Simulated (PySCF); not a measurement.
C3H8Si2, SMILES C#C[Si@@H](C)[SiH3]. Heavy atoms are numbered as in [CH:1]#[C:2][Si@@H:3]([CH3:4])[SiH3:5]. Hydrogens are named by the atom that carries them.

Geometry optimised at PBE0-D3(BJ)/def2-SVP. The structure was generated by enumeration; whether it is a known compound was not checked.

Level of theory: PBE/def2-TZVP run with PySCF.

ESP charges are fitted to the potential on shells at 1.4 to 2.0 van der Waals radii. Atomic charges (e), one atom of each kind:

```json
[
 {"atom": "C1 (CH)", "IAO": "-0.20", "meta-Löwdin": "-0.16", "ESP fit": "-0.32", "Löwdin": "-0.10", "Mulliken": "-0.15"},
 {"atom": "C2", "IAO": "-0.31", "meta-Löwdin": "-0.27", "ESP fit": "-0.21", "Löwdin": "-0.20", "Mulliken": "-0.12"},
 {"atom": "Si3 (SiH)", "IAO": "0.64", "meta-Löwdin": "0.53", "ESP fit": "0.62", "Löwdin": "0.16", "Mulliken": "0.19"},
 {"atom": "C4 (CH3)", "IAO": "-0.71", "meta-Löwdin": "-0.58", "ESP fit": "-0.69", "Löwdin": "-0.44", "Mulliken": "-0.46"},
 {"atom": "Si5 (SiH3)", "IAO": "0.24", "meta-Löwdin": "0.16", "ESP fit": "-0.10", "Löwdin": "0.13", "Mulliken": "0.01"},
 {"atom": "H on C1", "IAO": "0.20", "meta-Löwdin": "0.17", "ESP fit": "0.28", "Löwdin": "0.13", "Mulliken": "0.17"},
 {"atom": "H on Si3", "IAO": "-0.10", "meta-Löwdin": "-0.08", "ESP fit": "-0.13", "Löwdin": "-0.01", "Mulliken": "-0.02"},
 {"atom": "H on C4", "IAO": "0.17", "meta-Löwdin": "0.14", "ESP fit": "0.19", "Löwdin": "0.14", "Mulliken": "0.14"},
 {"atom": "H on Si5", "IAO": "-0.09", "meta-Löwdin": "-0.06", "ESP fit": "0.00", "Löwdin": "-0.02", "Mulliken": "-0.01"}
]
```

Computed Mayer and Wiberg (Löwdin basis) orders of the bonds:
```csv
bond,Mayer,Wiberg
C1–C2,2.60,2.99
C2–Si3,1.07,1.16
Si3–C4,1.00,1.21
Si3–Si5,0.95,1.08
```
